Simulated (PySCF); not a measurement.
H₅OSi₂, charge +1, singlet, at a GFN2-xTB geometry (a state made from the parent by changing its charge). Base run: CAMB3LYP/6-31G* in PySCF.

PySCF was given this input:
```python
from pyscf import gto, scf, dft

mol = gto.M(
    atom='''
Si    1.59954574   -0.37773229    0.26099248
O     0.11241871   -0.02797009    0.01389976
Si   -1.58822372    0.37549154   -0.25789819
H     2.06198035   -1.64827567   -0.25961381
H     2.38253268    0.59991640    0.98929240
H    -1.45781926    1.76253056   -0.67935355
H    -1.93563878   -0.59521692   -1.28506928
H    -2.10891302    0.13617688    1.08022603
''',
    basis='6-31g*',
    charge=1,
    verbose=3,
)

mf = dft.RKS(mol)
mf.xc = 'camb3lyp'
mf.kernel()
```

Each row names what was changed in the base input (with any setting that the change needs).

```json
[
 {"change": "base", "ΔE vs base (mEh)": "0.000", "fitting functions": "-"},
 {"change": "auxbasis = def2-svp-ri", "ΔE vs base (mEh)": "-632.7", "fitting functions": "242"},
 {"change": "auxbasis = even-tempered beta=1.6", "ΔE vs base (mEh)": "-0.349", "fitting functions": "763"},
 {"change": "auxbasis = def2-tzvp-ri", "ΔE vs base (mEh)": "-31.050", "fitting functions": "377"},
 {"change": "only_dfj = on; auxbasis = def2-universal-jfit", "ΔE vs base (mEh)": "-0.404", "fitting functions": "206"},
 {"change": "auxbasis = def2-universal-jfit", "ΔE vs base (mEh)": "661.4", "fitting functions": "206"},
 {"change": "auxbasis = default (with mf = mf.density_fit())", "ΔE vs base (mEh)": "-0.038", "fitting functions": "409"},
 {"change": "auxbasis = cc-pvqz-jkfit", "ΔE vs base (mEh)": "-0.007", "fitting functions": "657"},
 {"change": "auxbasis = even-tempered beta=2.0", "ΔE vs base (mEh)": "-0.538", "fitting functions": "508"},
 {"change": "auxbasis = autoaux", "ΔE vs base (mEh)": "-0.962", "fitting functions": "478"}
]
```

A fitting set is made for a task (jfit for Coulomb, jkfit for Coulomb and exchange, ri for correlation) and for a family of orbital bases.
